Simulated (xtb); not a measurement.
xtb input (GFN1-xTB):

```bash
xtb mol.xyz --gfn 1 --sp --chrg 0 --uhf 0
```
mol.xyz:
```
4

Si    -1.17798562     0.01946742     0.00247763
C      0.51916963     0.72496342     0.00106363
C      0.49492219    -0.74172233    -0.00319655
C      1.73454129    -0.02866507    -0.00364822
```

End of the output:

```
         :::::::::::::::::::::::::::::::::::::::::::::::::::::
         ::                     SUMMARY                     ::
         :::::::::::::::::::::::::::::::::::::::::::::::::::::
         :: total energy              -7.874451270082 Eh    ::
         :: gradient norm              0.058975542571 Eh/a0 ::
         :: HOMO-LUMO gap              1.814959523920 eV    ::
         ::.................................................::
         :: SCC energy                -7.975329895214 Eh    ::
         :: -> electrostatic           0.008075444995 Eh    ::
         :: repulsion energy           0.102165592489 Eh    ::
         :: dispersion energy         -0.001286967357 Eh    ::
         :: halogen bond corr.         0.000000000000 Eh    ::
         :: add. restraining           0.000000000000 Eh    ::
         :: total charge               0.000000000000 e     ::
         :::::::::::::::::::::::::::::::::::::::::::::::::::::

           -------------------------------------------------
          |                Property Printout                |
           -------------------------------------------------

    * Orbital Energies and Occupations

         #    Occupation            Energy/Eh            Energy/eV
      -------------------------------------------------------------
         1        2.0000           -0.6214645             -16.9109
         2        2.0000           -0.5654742             -15.3873
         3        2.0000           -0.4971831             -13.5290
         4        2.0000           -0.4494075             -12.2290
         5        2.0000           -0.4319727             -11.7546
         6        2.0000           -0.4061618             -11.0522
         7        2.0000           -0.3724697             -10.1354
         8        2.0000           -0.3496795              -9.5153 (HOMO)
         9                         -0.2829810              -7.7003 (LUMO)
        10                         -0.2605682              -7.0904
        11                         -0.2340818              -6.3697
        12                         -0.2101800              -5.7193
        13                         -0.1394891              -3.7957
        14                         -0.0638284              -1.7369
        15                         -0.0346841              -0.9438
        16                         -0.0332347              -0.9044
        17                          0.0750119               2.0412
        18                          0.3214454               8.7470
        19                          0.4413170              12.0088
Note: The following floating-point exceptions are signalling: IEEE_DENORMAL
normal termination of xtb
       ...                                ...                  ...
        21                          0.8960565              24.3829
      -------------------------------------------------------------
                  HL-Gap            0.0666985 Eh            1.8150 eV
             Fermi-level           -0.3163302 Eh           -8.6078 eV

  Mulliken/CM5 charges         n(s)   n(p)   n(d)
     1Si    0.31199  0.23099   1.796  1.499  0.394
     2C    -0.07901 -0.03988   1.294  2.785  0.000
     3C    -0.07901 -0.03988   1.294  2.785  0.000
     4C    -0.15398 -0.15124   1.549  2.605  0.000

Wiberg/Mayer (AO) data.
largest (>0.10) Wiberg bond orders for each atom

 ---------------------------------------------------------------------------
     #   Z sym  total        # sym  WBO       # sym  WBO       # sym  WBO
 ---------------------------------------------------------------------------
     1  14 Si   2.407 --     2 C    1.082     3 C    1.082     4 C    0.243
     2   6 C    3.491 --     4 C    1.218     3 C    1.191     1 Si   1.082
     3   6 C    3.491 --     4 C    1.218     2 C    1.191     1 Si   1.082
     4   6 C    2.679 --     2 C    1.218     3 C    1.218     1 Si   0.243
 ---------------------------------------------------------------------------

Topologies differ in total number of bonds
Writing topology from bond orders to xtbtopo.mol

 dipole moment from electron density (au)
     X       Y       Z
  -2.3046   0.0381   0.0048  total (Debye):    5.859

           -------------------------------------------------
          | TOTAL ENERGY               -7.874451270082 Eh   |
          | GRADIENT NORM               0.058975542571 Eh/α |
          | HOMO-LUMO GAP               1.814959523920 eV   |
           -------------------------------------------------

------------------------------------------------------------------------
------------------------------------------------------------------------
 total:
 SCF:
```
